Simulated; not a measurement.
The numbers below are computed, except where a source is named.
La+, configuration [Kr] 4d10 5s2 5p4 5d2 6p2 (not the ground configuration). Code: a radial shooting solver on a logarithmic mesh with Libxc functionals. Model: Dirac Kohn-Sham, BP86, spin-unpolarised, spherical densities, finite nucleus; open shells fill j = l - 1/2 first; Fermi nuclear charge, rms radius 4.855 fm.

Normalised radial functions P(r) = r R(r) (large component), r in bohr:

r	4d3/2	5p1/2	6p1/2
0.001398	0.0000	0.0028	0.0011
0.002206	0.0001	0.0051	0.0019
0.003508	0.0002	0.0096	0.0036
0.00558	0.0007	0.0187	0.0070
0.008804	0.0023	0.0363	0.0136
0.014	0.0077	0.0694	0.0260
0.02227	0.0250	0.1237	0.0463
0.03513	0.0742	0.1890	0.0708
0.05588	0.1989	0.2144	0.0802
0.08887	0.4374	0.0922	0.0343
0.1402	0.6887	-0.1889	-0.0710
0.223	0.5666	-0.2971	-0.1104
0.3547	-0.2843	0.1501	0.0590
0.5596	-1.1810	0.4695	0.1702
0.89	-1.0586	-0.2107	-0.1017
1.415	-0.3670	-0.8919	-0.2770
2.233	-0.0443	-0.5974	0.1236
3.552	-0.0011	-0.1256	0.5476
5.649	0.0000	-0.0064	0.3917
8.912	0.0000	0.0000	0.0784
14.17	0.0000	0.0000	0.0031

4d3/2: eigenvalue -120.49 eV, 1 radial node at r = 0.313 bohr, <r> = 0.760 bohr, 90 % of the charge inside 1.14 bohr. 5p1/2: eigenvalue -36.733 eV, 3 radial nodes at r = 0.105, 0.316, 0.804 bohr, <r> = 1.69 bohr, 90 % of the charge inside 2.44 bohr. 6p1/2: eigenvalue -7.623 eV, 4 radial nodes at r = 0.105, 0.314, 0.782, 2.02 bohr, <r> = 4.35 bohr, 90 % of the charge inside 6.22 bohr.

Time and hardware: the run behind this took 0.19 s on one thread (processor not recorded).
